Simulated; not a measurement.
Problem. These are the eigenvalues of the occupied orbitals of an atom or ion with whole-number occupations (eV). Calculated with a radial shooting solver on a logarithmic mesh with Libxc functionals: scalar-relativistic Kohn-Sham, LDA (Slater exchange, VWN5 correlation), spin-polarised, spherical densities, finite nucleus; Fermi nuclear charge, rms radius of each element as measured or else 0.836 A^(1/3) + 0.57 fm.

| orbital | eigenvalue |
|---|---|
| 1s up | -154460.0 |
| 1s down | -154447.7 |
| 2s up | -36427.82 |
| 2s down | -36417.80 |
| 2p up | -30784.93 |
| 2p down | -30772.45 |
| 3s up | -14465.34 |
| 3s down | -14436.15 |
| 3p up | -12857.58 |
| 3p down | -12828.62 |

Which element is it, and in what charge state? The configuration may be excited. Open shells, if any, are filled with parallel spins first.

Solution. Z = 101, mendelevium, charge +85: Md85+ in [Ne] 3s2 3p4. The list shows which subshells hold electrons but not how many an open one holds; the 1s level, -5676.3 hartree, gives Z - s = 106.5 by -(Z - s)^2/2, which with screening and relativity narrows Z to a few neighbours, and the depths of the outer levels then fix element, charge and occupations together.

Timing: the run behind this took 0.11 s on one thread (processor not recorded).
